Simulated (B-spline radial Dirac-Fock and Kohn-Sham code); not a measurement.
Scattering functions of Es⁸¹⁺

System: einsteinium as Es⁸¹⁺ in the configuration [Ne] 3s2 3p6.

These are calculated numbers from a B-spline atomic structure program; the model is configuration-average Dirac-Fock orbitals. f₀ is the Fourier transform of the spherical electron density, S the Waller-Hartree incoherent function, and s = sin θ/λ.

| s (Å⁻¹) | f₀ | S |
| --- | --- | --- |
| 0 | 18.000 | 0.000 |
| 0.05 | 17.997 | 0.004 |
| 0.06 | 17.995 | 0.005 |
| 0.08 | 17.992 | 0.009 |
| 0.1 | 17.987 | 0.014 |
| 0.12 | 17.982 | 0.021 |
| 0.15 | 17.971 | 0.032 |
| 0.18 | 17.959 | 0.047 |
| 0.22 | 17.939 | 0.070 |
| 0.27 | 17.908 | 0.105 |
| 0.34 | 17.854 | 0.165 |
| 0.41 | 17.789 | 0.239 |
| 0.51 | 17.675 | 0.367 |
| 0.63 | 17.507 | 0.553 |
| 0.77 | 17.272 | 0.810 |
| 0.95 | 16.911 | 1.198 |
| 1.17 | 16.390 | 1.742 |
| 1.43 | 15.681 | 2.455 |
| 1.76 | 14.679 | 3.415 |
| 2.17 | 13.352 | 4.611 |
| 2.67 | 11.748 | 5.981 |
| 3.28 | 9.991 | 7.451 |
| 4.04 | 8.279 | 8.962 |

f₀ starts at the number of electrons, 18, and has fallen to half at s ≈ 3.72 Å⁻¹. The sum of ⟨r²⟩ over the electrons is 0.1723 bohr².
